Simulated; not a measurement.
Reaction (isomerisation): `N=[CH][AlH][OH]` → `[NH2][Al]1[CH2][O]1`

Computed with an electronic-structure code on PBE0-D4/def2-TZVP structures; ΔE is electronic, products minus reactants. CCSD(T)/CBS is the MP2 limit (def2-TZVPP, def2-QZVPP) plus CCSD(T) − MP2 in def2-TZVPP, frozen cores. DFT in def2-TZVPP. HSE06 is defined as in plane-wave codes. One conformer a species, not always the lowest.

| level | ΔE (kJ/mol) |
| --- | --- |
| PBE0-D4 | 18.1 |
| r2SCAN0 | 16.0 |
| HSE06 | 17.1 |
| HF/def2-SVP | 65.9 |
| CCSD(T)/def2-SVP | 48.1 |
| SCS-MP2/def2-TZVPP | 30.3 |
| CCSD/def2-TZVPP | 34.3 |
| HF/CBS(def2) | 57.5 |

What does CCSD(T)/CBS give? (An estimate is asked.)

The calculation gave: +28.5 kJ/mol. The listed levels differ from it by -10.4, -12.5, -11.4, 37.4, 19.6, 1.8, 5.8, 29.0 kJ/mol.

What do rigid-rotor, harmonic-oscillator terms from PBE0-D4/def2-TZVP frequencies (298.15 K, 1 bar) make of the CCSD(T)/CBS value? (Best estimate.)

The program gave: ΔZPE = +10.0 kJ/mol, ΔH = +37.6 kJ/mol, ΔS = -11 J/(mol·K), ΔG = +40.8 kJ/mol.

Largest T1 diagnostic among the species: 0.014.

In def2-TZVPP, CCSD(T) changes the Hartree–Fock value by −25.6 kJ/mol (the triples alone add −1.2 kJ/mol) and MP2 changes it by −37.7 kJ/mol. At CCSD(T), def2-SVP lies +19.6 kJ/mol from the extrapolated value and def2-TZVPP +4.6 kJ/mol.

CCSD(T)/CBS has its own doubt, a few kJ/mol and more with outer-core shells, so smaller differences from it don't rank the levels.

Wall times of runs on species here (8 atoms): CCSD(T)/def2-SVP single point (2 runs), 1.7 to 2.2 s each; MP2/def2-QZVPP single point (2 runs), 12 to 16 s each; PBE0-D4/def2-TZVP relaxation (2 runs), 21 to 30 s each; PBE0-D4/def2-TZVP vibrational analysis (2 runs), 77 to 96 s each. They ran on 2 threads of Arm Neoverse V1 or Arm Neoverse V2. The hosts were shared, and the program was a development build.
